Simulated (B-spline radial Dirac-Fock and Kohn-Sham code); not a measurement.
Electron momentum distribution of At: Compton profiles

System: the At atom, 1s2 2s2 2p6 3s2 3p6 3d10 4s2 4p6 4d10 4f14 5s2 5p6 5d10 6s1 6p6 (an excited configuration).

Input file task.json (cfg lists n, l and occupation; rrms is the nuclear radius in fm):

```json
{"items": [{
  "Z": 85,
  "q": 0,
  "cfg": [[1, 0, 2], [2, 0, 2], [2, 1, 6], [3, 0, 2], [3, 1, 6], [3, 2, 10], [4, 0, 2], [4, 1, 6], [4, 2, 10], [4, 3, 14], [5, 0, 2], [5, 1, 6], [5, 2, 10], [6, 0, 1], [6, 1, 6]],
  "A": 210,
  "rrms": 5.5391,
  "do": ["scatter"],
  "s": [0.0, 0.05, 0.1, 0.15, 0.2, 0.25, 0.3, 0.35, 0.4, 0.45, 0.5, 0.6, 0.7, 0.8, 0.9, 1.0, 1.1, 1.2, 1.4, 1.6, 1.8, 2.0, 2.5, 3.0, 3.5, 4.0, 5.0, 6.0],
  "pz": [0, 0.1, 0.2, 0.3, 0.4, 0.5, 0.6, 0.8, 1.0, 1.2, 1.4, 1.6, 1.8, 2.0, 2.5, 3.0, 4.0, 5.0, 7.0, 10.0, 15.0, 20.0, 30.0, 40.0, 60.0, 100.0],
  "hv_scatter": [1000, 2000, 5000, 10000, 17479.3, 20000, 50000, 100000]
}]}
```

Launch: `python xray_run.py task.json out`

Calculated with an atomic code on a B-spline grid, using the impulse approximation on Dirac-Fock densities. pz is in atomic units of momentum; subshell profiles are per electron, for a selection of subshells; open shells are spread over both j values by their weights.

```tsv
pz	J total	J 3d3/2	J 4d3/2	J 6p3/2
0.4	10.61	0.0270	0.0674	0.576
0.5	10.00	0.0270	0.0674	0.487
0.6	9.330	0.0270	0.0674	0.388
0.8	8.085	0.0270	0.0674	0.211
1	7.187	0.0270	0.0674	0.0985
1.2	6.600	0.0270	0.0674	0.0437
1.4	6.183	0.0270	0.0674	0.0226
1.6	5.829	0.0270	0.0673	0.0168
1.8	5.483	0.0270	0.0673	0.0161
2	5.132	0.0270	0.0672	0.0159
2.5	4.286	0.0270	0.0666	0.0123
3	3.612	0.0270	0.0654	0.00683
4	2.833	0.0270	0.0604	0.00164
5	2.404	0.0269	0.0515	0.00115
7	1.685	0.0264	0.0292	0.000703
10	0.9623	0.0241	0.00785	0.000126
15	0.4748	0.0169	0.00241	8.40e-05
20	0.2686	0.00948	0.00213	2.41e-05
30	0.1058	0.00226	0.000675	6.89e-06
40	0.04999	0.000519	0.000161	5.15e-06
60	0.01617	3.89e-05	1.19e-05	1.21e-06
100	0.003602	< 1e-6	< 1e-6	< 1e-6
```

Task: What is the peak value J(0), and which subshell contributes most to it?

Result: J(0) = 11.53. The 6p3/2 subshell gives the largest part, 24 %.

Mean momentum ⟨p⟩ by subshell (a.u.): 1s1/2 96.3, 2s1/2 34.3, 2p1/2 44.8, 2p3/2 37.7, 3s1/2 17.2, 3p1/2 20.5, 3p3/2 18.3, 3d3/2 22.1, 3d5/2 21.4, 4s1/2 9.05, 4p1/2 10.2, 4p3/2 9.28, 4d3/2 10.4, 4d5/2 10.1, 4f5/2 10.7, 4f7/2 10.6, 5s1/2 4.15, 5p1/2 4.44, 5p3/2 4.03, 5d3/2 3.87, 5d5/2 3.74, 6s1/2 1.47, 6p1/2 1.39, 6p3/2 1.17.
